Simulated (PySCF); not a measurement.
Isomers of C6H5F3O. Computed with TDDFT PBE0/def2-SVPD, vertical, gas phase, core orbitals frozen in the response in PySCF 2.14.0, density-fitted response routines. Geometries: GFN2-xTB; one conformer of each isolated species. Triplets are in the Tamm–Dancoff approximation.

A. `CC(=O)C#CCC(F)(F)F`
B. `CCC#CC(=O)C(F)(F)F`
C. `C=CCC(=C=O)C(F)(F)F`
D. `C#C[C@@H](C(C)=O)C(F)(F)F`

Lowest singlet levels (six at most, fewer where fewer were computed) with oscillator strengths:

1. 3.95 eV (f 0.000); 4.44 eV (f 0.000); 5.45 eV (f 0.193); 6.85 eV (f 0.000); 7.33 eV (f 0.000); 7.52 eV (f 0.118); T1 3.34 eV
2. 3.69 eV (f 0.001); 5.30 eV (f 0.027); 6.34 eV (f 0.094); 6.76 eV (f 0.031); 7.26 eV (f 0.227); 7.46 eV (f 0.014); T1 3.30 eV
3. 4.41 eV (f 0.003); 6.05 eV (f 0.001); 6.44 eV (f 0.027); 6.61 eV (f 0.001); 7.06 eV (f 0.009); 7.33 eV (f 0.000); T1 3.79 eV
4. 4.01 eV (f 0.000); 5.10 eV (f 0.000); 5.87 eV (f 0.132); 6.92 eV (f 0.001); 6.95 eV (f 0.025); 7.37 eV (f 0.012); T1 3.42 eV

Question: Match each spectrum to its molecule.

Answer: 1 = B, 2 = C, 3 = D, 4 = A.
- A: S1 at 4.01 eV, HOMO→LUMO (98%); Löwdin shares by element: HOMO oxygen 67%, carbon 28% or more; LUMO carbon 57% or more, oxygen 27% (atoms not listed hold the other 16%); HOMO -7.99 and LUMO -1.85 eV; point group Cs, 2 of its 6 listed states under f = 0.0005.
- B: S1 at 3.95 eV, HOMO→LUMO (88%), HOMO-1→LUMO (11%); Löwdin shares by element: HOMO oxygen 54%, carbon 32% or more; LUMO carbon 56% or more, oxygen 29% (atoms not listed hold the other 15%); HOMO -8.66 and LUMO -2.56 eV; point group Cs, 4 of its 6 listed states under f = 0.0005.
- C: S1 at 3.69 eV, HOMO→LUMO (91%), HOMO-1→LUMO (8%); Löwdin shares by element: HOMO carbon 58% or more, oxygen 18% (atoms not listed hold the other 24%); LUMO carbon 55% or more, oxygen 31%; HOMO -7.56 and LUMO -1.84 eV.
- D: S1 at 4.41 eV, HOMO→LUMO (91%); Löwdin shares by element: HOMO oxygen 47%, carbon 31% or more (atoms not listed hold the other 22%); LUMO carbon 47% or more, oxygen 32% (atoms not listed hold the other 21%); HOMO -7.91 and LUMO -1.35 eV.
A and B have S1 within 0.06 eV of each other; their strongest listed levels stand at 5.87 eV (f 0.132) and 5.45 eV (f 0.193).

Cost: 4 timed runs behind this (TDDFT PBE0/def2-SVPD; inputs of 15 atoms) took 42 s to 1.7 min of wall time each, on one thread of various Arm Neoverse and Intel Xeon processors (where recorded). Some hosts were shared with other jobs, which can slow a run.
